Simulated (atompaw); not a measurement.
**LDA (PW92) PAW (atompaw) dataset for Np, scalar-relativistic all-electron reference.**

atompaw 4.2.0.5 was run on this input:

```
Np 93
LDA-PW scalarrelativistic loggrid 2001 logderivrange -7 5 301
7 7 6 5 0 0
7 0 0
7 1 0
6 2 1
5 3 4
0 0 0
c
c
c
c
c
v
v
c
c
c
c
v
v
c
c
c
v
c
v
3
3.00 2.25 2.05 1.55
n
n
y
3.75
n
y
0.05
n
custom polynom vanderbiltortho sinc
4 -0.5 troulliermartins
2.15
2.30
2.10
2.65
3.00
3.00
3.00
1.25
PWSCFOUT
UPFDX 0.0125d0 UPFXMIN -7.d0 UPFZMESH 93.d0
END
```

Command:

```bash
atompaw < Np.input > Np.log
```

Output (summary file):

```
Completed calculations for Np (AE)

 Exchange-correlation type: LDA, Perdew-Wang correlation

 Radial integration grid is logarithmic
 r0 =   7.4649135E-05 h =   6.9423696E-03   n =      2001 rmax =   8.0000000E+01

 Scalar relativistic calculation

 AEatom converged in  35 iterations
   nz     =  93.00
   delta  =       5.862284357446E-17

 All Electron Orbital energies:
  n  l      occupancy      energy
  1  0      2.0000000E+00 -8.7577679E+03
  2  0      2.0000000E+00 -1.6452168E+03
  3  0      2.0000000E+00 -4.1764729E+02
  4  0      2.0000000E+00 -1.0786160E+02
  5  0      2.0000000E+00 -2.4952270E+01
  6  0      2.0000000E+00 -4.6751413E+00
  7  0      0.0000000E+00 -1.1334140E+00
  2  1      6.0000000E+00 -1.3612749E+03
  3  1      6.0000000E+00 -3.3909900E+02
  4  1      6.0000000E+00 -8.2226969E+01
  5  1      6.0000000E+00 -1.6956071E+01
  6  1      6.0000000E+00 -2.7542648E+00
  7  1      0.0000000E+00 -7.5498177E-01
  3  2      1.0000000E+01 -2.7226632E+02
  4  2      1.0000000E+01 -5.6897712E+01
  5  2      1.0000000E+01 -8.6778217E+00
  6  2      1.0000000E+00 -1.0693394E+00
  4  3      1.4000000E+01 -3.0172560E+01
  5  3      4.0000000E+00 -1.3044241E+00

 Total energy
   Total                    :   -57504.66808298217802

 ---
 Completed calculations for Np (SC)

 Exchange-correlation type: LDA, Perdew-Wang correlation

 Radial integration grid is logarithmic
 r0 =   7.4649135E-05 h =   6.9423696E-03   n =      2001 rmax =   8.0000000E+01

 Scalar relativistic calculation

 SCatom converged in   2 iterations
   nz     =  93.00
   delta  =       1.930754618859E-17

 Valence Electron Orbital energies:
  n  l      occupancy      energy
   6  0      2.0000000E+00 -4.6751413E+00
   7  0      0.0000000E+00 -1.1334140E+00
   6  1      6.0000000E+00 -2.7542648E+00
   7  1      0.0000000E+00 -7.5498177E-01
   6  2      1.0000000E+00 -1.0693394E+00
   5  3      4.0000000E+00 -1.3044241E+00

 Total energy
   Total                    :   -57504.66808298779506
   Valence                  :    -1032.67914543912661

 PAW parameters:
       lmax =            3
         rc =    3.0198416647926356
        irc =         1529
   rc_shape =    2.2560522857597936
    rc_vloc =    2.0613530340130000
    rc_core =    1.5507109482490968
   Vloc: Norm-conserving Troullier-Martins with l= 4;e=  -5.0000E-01
   Projector type: polynomial pseudization + Vanderbilt ortho.
   Sinc^2 compensation charge shape zeroed at   2.2561E+00

 Number of basis functions     8
 No.   n  nodes  l      Energy         Cp coeff         Occ
  1    6    5    0   -0.4675141E+01  0.3795710E+01  0.2000000E+01
  2    7    6    0   -0.1133414E+01  0.1735257E+02  0.0000000E+00
  3    6    4    1   -0.2754265E+01  0.4379823E+01  0.6000000E+01
  4    7    5    1   -0.7549818E+00  0.3985418E+02  0.0000000E+00
  5    6    3    2   -0.1069339E+01  0.1269007E+01  0.1000000E+01
  6  999    4    2    0.3750000E+01  0.2804320E+00  0.0000000E+00
  7    5    1    3   -0.1304424E+01 -0.4007090E+01  0.4000000E+01
  8  999    2    3    0.5000000E-01 -0.1412563E+01  0.0000000E+00

 Eigenvalues of overlap operator (in the basis of projectors):
    1        1.71315631E-01
    2        7.95220809E-01
    3        1.56619585E+00
    4        2.09539706E+00
    5        2.75057231E+01
    6        4.96924993E+01
    7        1.94097406E+02
    8        1.51873879E+03

 Orbital leakage outside PAW augmentation regions
   orb  is_core?  %out_of_sphere
   1 0    T           0.00
   2 0    T           0.00
   3 0    T           0.00
   4 0    T           0.00
   5 0    T           0.00
   6 0    F           0.38
   7 0    F          64.06
   2 1    T           0.00
   3 1    T          -0.00
   4 1    T          -0.00
   5 1    T           0.00
   6 1    F           3.29
   7 1    F          86.69
   3 2    T           0.00
   4 2    T          -0.00
   5 2    T           0.00
   6 2    F          32.27
   4 3    T           0.00
   5 3    F           2.49

 Summary of PAW energies
   Total valence energy     :  -1032.67925323980694
   Smooth energy            :    -14.70002753236810
   One center               :  -1017.97922570743890
   Smooth kinetic           :     22.21409819343297
   Vloc energy              :    -33.73809844523531
   Smooth exch-corr         :    -19.40855434520014
   One-center xc            :   -913.96570346236797
```

The run took about 10 s on one core of a shared server CPU.
